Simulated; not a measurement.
Input (B3LYP-D3(BJ)/def2-TZVP):

Input:
```yaml
crystal:
  periodic: [false, false, false]
  atoms:
    - {symbol: N, position_ang: [-0.00019178, 0.02806202, -0.31964963]}
    - {symbol: O, position_ang: [1.09765687, -0.02347822, 0.13820486]}
    - {symbol: O, position_ang: [-1.09748907, -0.00107604, 0.14148857]}
basis:
  gaussian:
    orbitals: def2-TZVP
hamiltonian:
  xc: b3lyp
  dispersion: d3bj
magnetization: {spin_polarized: true, initial_magnetization: 1}
phonons: {temperatures: {t_min: 298.15, t_max: 298.15, t_step: 100}}
```

Output:

```
Functional definition: B3LYP
integrals: 0.01 GiB planned
457 factors; their error is unknown
mean field: 0.24 GiB planned
mean field evaluation 1: about -5580.5433 eV, gradient 2.9e1 eV
mean field evaluation 2: about -5575.8011 eV, gradient 4.9e1 eV
mean field evaluation 4: about -5582.8583 eV, gradient 9.6e-1 eV
mean field evaluation 8: about -5582.8817 eV, gradient 1.8e-1 eV
mean field evaluation 16: about -5582.8818 eV, gradient 2.9e-5 eV
mean field -5582.88181686 eV, -205.1671225564 hartree, gradient 2.9e-5 eV, S^2 0.753655; 0 other end points of the search recorded, 0 dependent functions left out
the calculation of the forces begins
reference -5582.88197493 eV, -205.1671283653 hartree; 12, 11 occupied and 81, 82 virtual orbitals, 457 factors
these checks for a lower state are left out or cut short: stability, starts, cluster_reference, orbital_swaps, neighbouring_geometries, increment
integrals: 0.01 GiB planned
457 factors; their error is unknown
mean field: 0.24 GiB planned
mean field -5582.88166952 eV, -205.1671171417 hartree, gradient 1.3e-6 eV, S^2 0.753644; 0 other end points of the search recorded, 0 dependent functions left out
the calculation of the forces begins
reference -5582.88182756 eV, -205.1671229495 hartree; 12, 11 occupied and 81, 82 virtual orbitals, 457 factors
these checks for a lower state are left out or cut short: stability, starts, cluster_reference, orbital_swaps, neighbouring_geometries, increment
integrals: 0.01 GiB planned
457 factors; their error is unknown
mean field: 0.24 GiB planned
mean field evaluation 32: about -5582.8817 eV, gradient 1.3e-6 eV
mean field -5582.88167122 eV, -205.1671172041 hartree, gradient 1.3e-6 eV, S^2 0.753667; 0 other end points of the search recorded, 0 dependent functions left out
the calculation of the forces begins
reference -5582.88182932 eV, -205.1671230141 hartree; 12, 11 occupied and 81, 82 virtual orbitals, 457 factors
these checks for a lower state are left out or cut short: stability, starts, cluster_reference, orbital_swaps, neighbouring_geometries, increment
integrals: 0.01 GiB planned
457 factors; their error is unknown
mean field: 0.24 GiB planned
mean field -5582.88176984 eV, -205.1671208283 hartree, gradient 1.6e-6 eV, S^2 0.753645; 0 other end points of the search recorded, 0 dependent functions left out
the calculation of the forces begins
reference -5582.88192788 eV, -205.1671266363 hartree; 12, 11 occupied and 81, 82 virtual orbitals, 457 factors
these checks for a lower state are left out or cut short: stability, starts, cluster_reference, orbital_swaps, neighbouring_geometries, increment
integrals: 0.01 GiB planned
457 factors; their error is unknown
mean field: 0.24 GiB planned
mean field -5582.88177034 eV, -205.1671208466 hartree, gradient 1.8e-6 eV, S^2 0.753665; 0 other end points of the search recorded, 0 dependent functions left out
the calculation of the forces begins
reference -5582.88192843 eV, -205.1671266565 hartree; 12, 11 occupied and 81, 82 virtual orbitals, 457 factors
these checks for a lower state are left out or cut short: stability, starts, cluster_reference, orbital_swaps, neighbouring_geometries, increment
integrals: 0.01 GiB planned
457 factors; their error is unknown
mean field: 0.24 GiB planned
mean field -5582.88172186 eV, -205.1671190650 hartree, gradient 2.8e-6 eV, S^2 0.753666; 0 other end points of the search recorded, 0 dependent functions left out
the calculation of the forces begins
reference -5582.88187994 eV, -205.1671248746 hartree; 12, 11 occupied and 81, 82 virtual orbitals, 457 factors
these checks for a lower state are left out or cut short: stability, starts, cluster_reference, orbital_swaps, neighbouring_geometries, increment
integrals: 0.01 GiB planned
457 factors; their error is unknown
mean field: 0.24 GiB planned
mean field evaluation 64: about -5582.8817 eV, gradient 1.7e-6 eV
mean field -5582.88171202 eV, -205.1671187037 hartree, gradient 1.8e-6 eV, S^2 0.753645; 0 other end points of the search recorded, 0 dependent functions left out
the calculation of the forces begins
reference -5582.88187007 eV, -205.1671245120 hartree; 12, 11 occupied and 81, 82 virtual orbitals, 457 factors
Total energy: -5582.92340090 eV, -205.1686507417 hartree
Atom 0 at    -0.000192     0.028062    -0.319650 Å, force    -0.000000     0.000013    -0.000152 eV/Å
Atom 1 at     1.097657    -0.023478     0.138205 Å, force     0.000661    -0.000013     0.000075 eV/Å
Atom 2 at    -1.097489    -0.001076     0.141489 Å, force    -0.000661     0.000000     0.000077 eV/Å
Dipole moment:    -0.000041     0.005982    -0.068144 e Å
Vibrations: 767.78 1393.78 1697.41 cm⁻¹, zero-point energy 0.239225 eV
```
